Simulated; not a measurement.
Db I, configuration [Rn] 5f14 6d3 7s2. Calculated with a radial shooting solver on a logarithmic mesh with Libxc functionals: Dirac Kohn-Sham, PBE, spin-unpolarised, spherical densities, point nucleus; open shells fill j = l - 1/2 first.

Normalised radial functions P(r) = r R(r) (large component), r in bohr:

r	6p1/2	5f7/2	6d3/2
0.000662	0.0199	0.0000	0.0000
0.000919	0.0253	0.0000	0.0000
0.001276	0.0326	0.0000	0.0001
0.001771	0.0424	0.0000	0.0001
0.002458	0.0557	0.0000	0.0003
0.003413	0.0737	0.0000	0.0006
0.004738	0.0976	0.0000	0.0012
0.006577	0.1283	0.0001	0.0026
0.00913	0.1644	0.0002	0.0054
0.01267	0.1996	0.0007	0.0112
0.01759	0.2186	0.0022	0.0226
0.02442	0.1943	0.0069	0.0433
0.0339	0.0952	0.0199	0.0760
0.04707	-0.0827	0.0534	0.1171
0.06534	-0.2615	0.1289	0.1455
0.0907	-0.2659	0.2699	0.1183
0.1259	0.0236	0.4671	0.0010
0.1748	0.3750	0.6172	-0.1552
0.2426	0.2653	0.5160	-0.1838
0.3368	-0.3347	0.0259	0.0233
0.4676	-0.5605	-0.6682	0.2735
0.6491	0.1239	-1.1104	0.2219
0.901	0.9345	-1.0550	-0.1547
1.251	1.0257	-0.7012	-0.5375
1.736	0.5878	-0.3469	-0.6855
2.41	0.1933	-0.1287	-0.6049
3.346	0.0345	-0.0344	-0.4179
4.645	0.0028	-0.0060	-0.2263
6.448	0.0001	-0.0006	-0.0930
8.951	0.0000	0.0000	-0.0264
12.43	0.0000	0.0000	-0.0045

6p1/2: eigenvalue -53.927 eV, 4 radial nodes at r = 0.0409, 0.123, 0.284, 0.622 bohr, <r> = 1.22 bohr, 90 % of the charge inside 1.76 bohr. 5f7/2: eigenvalue -20.679 eV, 1 radial node at r = 0.341 bohr, <r> = 0.917 bohr, 90 % of the charge inside 1.43 bohr. 6d3/2: eigenvalue -3.186 eV, 3 radial nodes at r = 0.126, 0.328, 0.801 bohr, <r> = 2.47 bohr, 90 % of the charge inside 3.98 bohr.

The run behind this took 0.29 s on one thread (processor not recorded).
